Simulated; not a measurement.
Reactions of C2H4FGeN (`N#C[CH2][GeH2][F]`).

Computed with an electronic-structure code on PBE0-D4/def2-TZVP structures; ΔE is electronic, products minus reactants. CCSD(T)/CBS adds triple-zeta CCSD(T) − MP2 to the extrapolated MP2 energy (def2 sets, frozen cores). This one scheme is used for every species, atoms too. For atomizations the MP2-based limit and the directly extrapolated one differ by several kJ/mol either way, and by 10 to 25 for some Ge, Se and Sn compounds, so smaller differences from it don't rank the levels. DFT in def2-TZVPP. B3LYP here is the variant with VWN-RPA as its local correlation; programs differ in this. Open shells (•) are unrestricted, without spin–orbit coupling. Spin–orbit coupling would lower the free atoms: a little for C, F; clearly for Ge. def2 core potentials past Kr. For Ga, Ge, Te outer-core shells are correlated without core-valence functions, so the limit isn't a true one: a few kJ/mol of doubt a bond, and 10 to 20 or more in all where bonds break to atoms. Scalar relativity is left out up to krypton. Each species was taken in one conformer, which may not be the lowest.

| reaction | MP2/CBS(def2) (kJ/mol) | B3LYP-D4 (kJ/mol) | ωB97X-V (kJ/mol) | CCSD/CBS(def2) (kJ/mol) | CCSD(T)/CBS(def2) (kJ/mol) |
| --- | --- | --- | --- | --- | --- |
| `N#C[CH2][GeH2][F]` + `[Cl][GaH2]` → `N#[C][GaH][Cl]` + `[CH3][GeH2][F]` | -59 | -48 | -51 | -58 | -58 |
| `N#C[CH2][GeH2][F]` + H₂S → `[F][GeH2][SH]` + `CC#N` | -63 | -66 | -65 | -62 | -62 |
| `N#C[CH2][GeH2][F]` → 2 C• + F• + Ge• + 4 H• + N• | 3587 | 3486 | 3509 | 3428 | 3496 |
| `N#C[CH2][GeH2][F]` → `CC#N` + `[F][GeH]` | 119 | 82 | 107 | 101 | 104 |
| `N#C[CH2][GeH2][F]` + GeH₄ → `[F][GeH2][CH2][GeH3]` + `C#N` | -9 | 8 | 5 | -7 | -8 |
| `N#C[CH2][GeH2][F]` + CH₃SH → `CSC#N` + `[CH3][GeH2][F]` | 6 | 6 | 10 | 13 | 9 |
| `N#C[CH2][GeH2][F]` + `[CH3][Zn][TeH]` → `[CH3][Zn][Te][GeH2][F]` + `CC#N` | -104 | -99 | -98 | -98 | -100 |
| `N#C[CH2][GeH2][F]` + H₂ → `CC#N` + `[F][GeH3]` | -20 | -32 | -33 | -32 | -27 |
| `N#C[CH2][GeH2][F]` → `N#CCF` + `[GeH2]` | 359 | 308 | 331 | 327 | 332 |
| `N#C[CH2][GeH2][F]` + `N=C[SiH3]` → `[F][GeH2]/[N]=C/[SiH3]` + `CC#N` | -27 | -31 | -28 | -25 | -26 |

Largest T1 diagnostic: 0.014, for `[F][GeH]`.

Wall times of runs on species here (2 to 11 atoms): PBE0-D4/def2-TZVPP single point (21 runs), 0.05 to 6 s each on 2 to 4 threads, plus one NVIDIA H100 GPU for one of the runs; wB97X-V/def2-TZVPP single point (21 runs), 0.15 to 13 s each on 2 to 4 threads, plus one NVIDIA H100 GPU for one of the runs; CCSD(T)/def2-TZVPP single point (19 runs), 0.1 s to 6.5 min each on 2 to 4 threads, plus one NVIDIA H100 GPU for 2 of the runs; PBE0-D4/def2-TZVP vibrational analysis (19 runs), 0.15 s to 2.2 min each on 2 to 4 threads, plus one NVIDIA H100 GPU for one of the runs. They ran on various AMD EPYC, Arm Neoverse and Intel Xeon processors (where recorded). Some hosts and some GPUs were shared with other jobs. The program was a development build.
